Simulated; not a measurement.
Values are calculated unless marked as measured or tabulated.
All-electron atom: the xenon ion Xe28+ in [Ar] 3d6 4s2 (not the ground configuration). Code: a radial shooting solver on a logarithmic mesh with Libxc functionals. Model: Dirac Kohn-Sham, LDA (Slater exchange, Perdew-Wang correlation), spin-unpolarised, spherical densities, point nucleus; open shells are shared between the two j in proportion to 2j + 1.

Unscreened Slater integrals over Kohn-Sham orbitals (hartree). Large and small components are both included. Empty in this configuration: 4p1/2.

integral           value
F0(4s1/2,4s1/2)   1.5156
F0(4s1/2,3d5/2)   1.9045
G2(4s1/2,3d5/2)  0.17887
F0(4s1/2,3d3/2)   1.9085
G2(4s1/2,3d3/2)  0.17780
F0(4s1/2,3p3/2)   1.8693
G1(4s1/2,3p3/2)  0.18936
F0(4s1/2,4p1/2)   1.5166
G1(4s1/2,4p1/2)   1.0206
F0(3d5/2,3d5/2)   3.4632
F2(3d5/2,3d5/2)   1.7691
F4(3d5/2,3d5/2)   1.1391
F0(3d5/2,3d3/2)   3.4839
F2(3d5/2,3d3/2)   1.7760
G2(3d5/2,3d3/2)   1.7608
G4(3d5/2,3d3/2)   1.1336
F0(3d5/2,3p3/2)   3.2247
F2(3d5/2,3p3/2)   1.5519
G1(3d5/2,3p3/2)   1.6857
G3(3d5/2,3p3/2)   1.1154
F0(3d5/2,4p1/2)   1.9166
G3(3d5/2,4p1/2)  0.18474
F0(3d3/2,3d3/2)   3.5050
F2(3d3/2,3d3/2)   1.7835
F0(3d3/2,3p3/2)   3.2407
F2(3d3/2,3p3/2)   1.5502
G1(3d3/2,3p3/2)   1.6718
G3(3d3/2,3p3/2)   1.1062
F0(3d3/2,4p1/2)   1.9209
G1(3d3/2,4p1/2)  0.18285
F0(3p3/2,3p3/2)   3.0825
F2(3p3/2,3p3/2)   1.5494
F0(3p3/2,4p1/2)   1.8801
G2(3p3/2,4p1/2)  0.19207
F0(4p1/2,4p1/2)   1.5185

The calculation behind this took 0.11 s (wall time) on one thread (processor not recorded).
